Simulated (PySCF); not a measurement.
**Ga(IMe)Et3: computed shieldings and shifts**

Ga(IMe)Et3, C11H23GaN2, point group C1.

Geometry (Å), atoms numbered from 1 in this order:
```xyz
37

Ga    0.024   -0.213   -0.885
C     0.106   -0.105    1.234
N     1.034   -0.667    2.042
C     2.192   -1.403    1.581
C     0.744   -0.444    3.370
C    -0.409    0.273    3.397
N    -0.778    0.465    2.084
C    -1.993    1.143    1.684
H     3.054   -0.735    1.445
H     2.443   -2.180    2.316
H     1.961   -1.873    0.620
H     1.372   -0.813    4.177
H    -0.993    0.652    4.231
H    -2.008    1.210    0.592
H    -2.872    0.577    2.023
H    -2.020    2.155    2.112
C     1.936   -0.296   -1.544
C     2.049    0.125   -3.007
H     2.341   -1.319   -1.432
H     2.584    0.351   -0.925
H     3.079    0.058   -3.401
H     1.418   -0.501   -3.661
H     1.716    1.165   -3.158
C    -0.831    1.499   -1.536
C    -0.152    2.770   -1.035
H    -1.921    1.541   -1.355
H    -0.745    1.450   -2.637
H    -0.572    3.697   -1.467
H    -0.218    2.874    0.062
H     0.925    2.767   -1.274
C    -1.063   -1.888   -1.156
C    -2.439   -1.874   -0.499
H    -0.485   -2.760   -0.800
H    -1.171   -2.038   -2.246
H    -3.033   -2.784   -0.698
H    -2.365   -1.784    0.600
H    -3.046   -1.019   -0.844
```

GIAO calculations in PySCF 2.14 on the PBE0-D3(BJ)/def2-SVP structure: isolated species, non-relativistic, equivalent atoms averaged; basis pcSseg-1 (pcSseg-2 on Ga).

**Question.** Give the isotropic shieldings (ppm) with B3LYP, PBE, PBE0.

**Answer.** 
| atoms | environment | B3LYP | PBE | PBE0 |
| --- | --- | --- | --- | --- |
| Ga1 | Ga bonded to 4 C | 1406 | 1368 | 1435 |
| N3/N7 | nitrogen bonded to 3 C | 48.2 | 51.1 | 54.9 |
| C2 | carbon bonded to Ga, 2 N | -15.7 | -6.3 | -7.9 |
| C5/C6 | carbon bonded to C, N, H | 52.5 | 56.6 | 58.1 |
| C4/C8 | carbon bonded to N, 3 H | 141.1 | 141.4 | 146.5 |
| C18/C25/C32 | carbon bonded to C, 3 H | 164.4 | 165.1 | 170.4 |
| C17/C24/C31 | carbon bonded to C, Ga, 2 H | 174.2 | 174.2 | 181.3 |
| H12/H13 | hydrogen on a carbon bonded to C, N | 24.62 | 24.49 | 24.42 |
| H9/H10/H11/H14/H15/H16 | hydrogen on a carbon bonded to N | 27.53 | 27.31 | 27.40 |
| H21/H22/H23/H28/H29/H30/H35/H36/H37 | hydrogen on a carbon bonded to C | 30.32 | 30.09 | 30.24 |
| H19/H20/H26/H27/H33/H34 | hydrogen on a carbon bonded to C, Ga | 31.17 | 30.82 | 31.10 |
| HOMO–LUMO gap (eV) | – | 5.21 | 3.52 | 5.64 |

**Question.** And the chemical shifts, against references computed in the same way?

**Answer.** 
```csv
atoms,"nucleus, reference",B3LYP,PBE,PBE0
Ga1,"⁷¹Ga, [Ga(H2O)6]3+",393,379,382
N3/N7,"¹⁵N, NH3",215.3,213.9,210.8
C2,"¹³C, TMS",195.0,186.4,192.3
C5/C6,"¹³C, TMS",126.7,123.5,126.3
C4/C8,"¹³C, TMS",38.1,38.6,37.9
C18/C25/C32,"¹³C, TMS",14.8,14.9,14.0
C17/C24/C31,"¹³C, TMS",5.0,5.8,3.2
H12/H13,"¹H, TMS",6.76,6.71,6.84
H9/H10/H11/H14/H15/H16,"¹H, TMS",3.86,3.89,3.87
H21/H22/H23/H28/H29/H30/H35/H36/H37,"¹H, TMS",1.06,1.10,1.03
H19/H20/H26/H27/H33/H34,"¹H, TMS",0.21,0.38,0.17
```

**Question.** Which part of the shielding of Ga1 depends on the functional?

**Answer.** Diamagnetic: B3LYP 2647, PBE 2648, PBE0 2648 ppm; paramagnetic: B3LYP -1242, PBE -1280, PBE0 -1212 ppm. The diamagnetic part, set mainly by inner electrons, hardly moves; the paramagnetic part goes with low-lying magnetically allowed excitations and carries the spread.

Relativistic effects, spin–orbit coupling among them, are left out; they matter for Ga and for the light atoms bonded to it. The averaged H atoms aren't alike in the static structure (σ from 26 to 28 ppm); the average presumes fast exchange among these sites. Experimental scales use liquid or dissolved standards, which lie at an offset from isolated NH3 (liquid NH3: subtract about 20 ppm). Unscaled 15N shifts of sp2 nitrogen come out 20 to 40 ppm too high even then.

Wall time of the runs with 37 atoms in the input: PBE/pcSseg-1 Ga:pcSseg-2 NMR shielding, 2 min; B3LYP/pcSseg-1 Ga:pcSseg-2 NMR shielding, 2 min; PBE0/pcSseg-1 Ga:pcSseg-2 NMR shielding, 2.2 min. They ran on 2 threads of Intel Xeon 6975P-C. The times give a sense of scale, and aren't a controlled comparison. The hosts were shared, so the times are rough.
